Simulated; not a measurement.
The numbers below are computed, except where a source is named.
Neutral darmstadtium, 110 electrons, occupied as [Rn] 5f13.5 6d9.5 7s1 (fractional occupations, a model configuration). Code: a radial shooting solver on a logarithmic mesh with Libxc functionals. Model: Dirac Kohn-Sham, PBEsol, spin-unpolarised, spherical densities, finite nucleus; open shells are shared between the two j in proportion to 2j + 1; Fermi nuclear charge, rms radius 6.05 fm (estimated from 0.836 A^(1/3) + 0.57 fm).

Normalised radial functions P(r) = r R(r) (large component), r in bohr:

| r | 6p1/2 | 5f7/2 | 6d5/2 |
|---|---|---|---|
| 0.0008552 | 0.0351 | 0.0000 | 0.0000 |
| 0.001004 | 0.0395 | 0.0000 | 0.0000 |
| 0.001168 | 0.0443 | 0.0000 | 0.0000 |
| 0.001371 | 0.0501 | 0.0000 | 0.0000 |
| 0.001596 | 0.0563 | 0.0000 | 0.0000 |
| 0.001873 | 0.0637 | 0.0000 | 0.0001 |
| 0.00218 | 0.0717 | 0.0000 | 0.0001 |
| 0.002559 | 0.0814 | 0.0000 | 0.0002 |
| 0.002979 | 0.0918 | 0.0000 | 0.0003 |
| 0.003496 | 0.1042 | 0.0000 | 0.0004 |
| 0.00407 | 0.1175 | 0.0000 | 0.0006 |
| 0.004776 | 0.1332 | 0.0000 | 0.0009 |
| 0.00556 | 0.1496 | 0.0000 | 0.0014 |
| 0.006524 | 0.1683 | 0.0001 | 0.0022 |
| 0.007595 | 0.1870 | 0.0002 | 0.0032 |
| 0.008913 | 0.2069 | 0.0003 | 0.0049 |
| 0.01038 | 0.2249 | 0.0005 | 0.0072 |
| 0.01218 | 0.2409 | 0.0009 | 0.0108 |
| 0.01429 | 0.2515 | 0.0016 | 0.0159 |
| 0.01664 | 0.2534 | 0.0027 | 0.0226 |
| 0.01952 | 0.2428 | 0.0047 | 0.0324 |
| 0.02273 | 0.2171 | 0.0078 | 0.0448 |
| 0.02667 | 0.1696 | 0.0133 | 0.0617 |
| 0.03105 | 0.1032 | 0.0216 | 0.0816 |
| 0.03644 | 0.0117 | 0.0355 | 0.1063 |
| 0.04242 | -0.0901 | 0.0557 | 0.1321 |
| 0.04978 | -0.2001 | 0.0875 | 0.1588 |
| 0.05795 | -0.2889 | 0.1311 | 0.1791 |
| 0.068 | -0.3406 | 0.1943 | 0.1887 |
| 0.07917 | -0.3265 | 0.2731 | 0.1792 |
| 0.0929 | -0.2289 | 0.3749 | 0.1425 |
| 0.1082 | -0.0611 | 0.4839 | 0.0791 |
| 0.1269 | 0.1613 | 0.5981 | -0.0138 |
| 0.1478 | 0.3569 | 0.6854 | -0.1136 |
| 0.1734 | 0.4674 | 0.7255 | -0.2060 |
| 0.2019 | 0.4201 | 0.6852 | -0.2529 |
| 0.2369 | 0.1934 | 0.5354 | -0.2327 |
| 0.2758 | -0.1368 | 0.2847 | -0.1376 |
| 0.3236 | -0.4798 | -0.0737 | 0.0257 |
| 0.3798 | -0.6635 | -0.4790 | 0.2074 |
| 0.4421 | -0.5882 | -0.8418 | 0.3384 |
| 0.5188 | -0.2405 | -1.1290 | 0.3764 |
| 0.604 | 0.2451 | -1.2657 | 0.2923 |
| 0.7088 | 0.7493 | -1.2553 | 0.0917 |
| 0.8251 | 1.0774 | -1.1236 | -0.1599 |
| 0.9683 | 1.1878 | -0.9069 | -0.4263 |
| 1.127 | 1.0859 | -0.6773 | -0.6292 |
| 1.323 | 0.8439 | -0.4545 | -0.7570 |
| 1.54 | 0.5787 | -0.2848 | -0.7912 |
| 1.807 | 0.3377 | -0.1581 | -0.7500 |
| 2.104 | 0.1764 | -0.0820 | -0.6612 |
| 2.469 | 0.0762 | -0.0368 | -0.5412 |
| 2.874 | 0.0292 | -0.0152 | -0.4219 |
| 3.373 | 0.0088 | -0.0052 | -0.3051 |
| 3.927 | 0.0023 | -0.0016 | -0.2108 |
| 4.608 | 0.0004 | -0.0004 | -0.1335 |
| 5.364 | 0.0001 | -0.0001 | -0.0807 |
| 6.295 | 0.0000 | 0.0000 | -0.0437 |
| 7.329 | 0.0000 | 0.0000 | -0.0221 |
| 8.6 | 0.0000 | 0.0000 | -0.0096 |

6p1/2: eigenvalue -83.658 eV, 4 radial nodes at r = 0.0371, 0.113, 0.260, 0.561 bohr, <r> = 1.05 bohr, 90 % of the charge inside 1.49 bohr. 5f7/2: eigenvalue -55.434 eV, 1 radial node at r = 0.314 bohr, <r> = 0.758 bohr, 90 % of the charge inside 1.15 bohr. 6d5/2: eigenvalue -5.245 eV, 3 radial nodes at r = 0.124, 0.316, 0.751 bohr, <r> = 1.99 bohr, 90 % of the charge inside 3.10 bohr.

Time and hardware: the run behind this took 0.28 s of wall time on one thread (processor not recorded).
